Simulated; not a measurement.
Fm, configuration [Rn] 5f12 7p2 (not the ground configuration). Calculated with a radial shooting solver on a logarithmic mesh with Libxc functionals: scalar-relativistic Kohn-Sham, SCAN, spin-polarised, spherical densities, finite nucleus; open shells are filled with parallel spins first (spin-orbit coupling, left out, can overturn this in heavy ions); meta-GGA in the generalised Kohn-Sham scheme; Fermi nuclear charge, rms radius 5.89 fm (estimated from 0.836 A^(1/3) + 0.57 fm).

Local quantities along the radius. ELF = 1/(1 + alpha^2) is the electron localisation function; alpha = (tau - tau_W)/tau_unif compares the Pauli kinetic energy density with that of the uniform gas (summed over spins). tau is taken from the large components.

r (bohr)     ELF    alpha
0.0008216  1.000  0.01772
0.00115    1.000  0.02152
0.001596   0.999  0.02734
0.002233   0.999  0.03732
0.0031     0.997  0.05505
0.004304   0.992  0.09055
0.006023   0.971   0.1734
0.008361   0.875   0.3771
0.0117     0.570   0.8693
0.01624    0.339    1.397
0.02273    0.477    1.048
0.03155    0.723   0.6194
0.04415    0.678   0.6886
0.06129    0.371    1.302
0.08576    0.524   0.9536
0.119      0.692   0.6672
0.1666     0.342    1.388
0.2313     0.584   0.8436
0.321      0.665   0.7098
0.4492     0.293    1.555
0.6236     0.629   0.7685
0.8727     0.501   0.9975
1.211      0.467    1.068
1.695      0.513   0.9739
2.353      0.196    2.027
3.293      0.040    4.918
4.571      0.526   0.9490
6.397      0.625   0.7753
8.88       0.274    1.630
12.43      0.014    8.384

On this mesh the ELF has minima near r = 0.016, 0.061, 0.17, 0.45, 1.0, 3.3 bohr, which separate the shells, and maxima near 0.037 (0.75), 0.12 (0.69), 0.27 (0.71), 0.62 (0.63), 1.4 (0.52), 5.4 (0.65).

Self-consistent cycle (total energy in hartree, residual of the potential): 1: -34690.86279, 1e+01; 2: -34696.59579, 7e+00; 3: -34697.44058, 2e+00; 4: -34697.53058, 3e-01; 5: -34697.62475, 9e-02; 6: -34697.63324, 1e-02; 7: -34697.63491, 3e-03; 8: -34697.63500, 8e-04; 9: -34697.63496, 4e-04; 10: -34697.63496, 2e-04; 11: -34697.63497, 7e-05; 12: -34697.63497, 3e-05; 13: -34697.63496, 1e-05; 14: -34697.63496, 4e-06.

Time and hardware: the calculation behind this took 0.38 s (wall time) on one thread (processor not recorded).
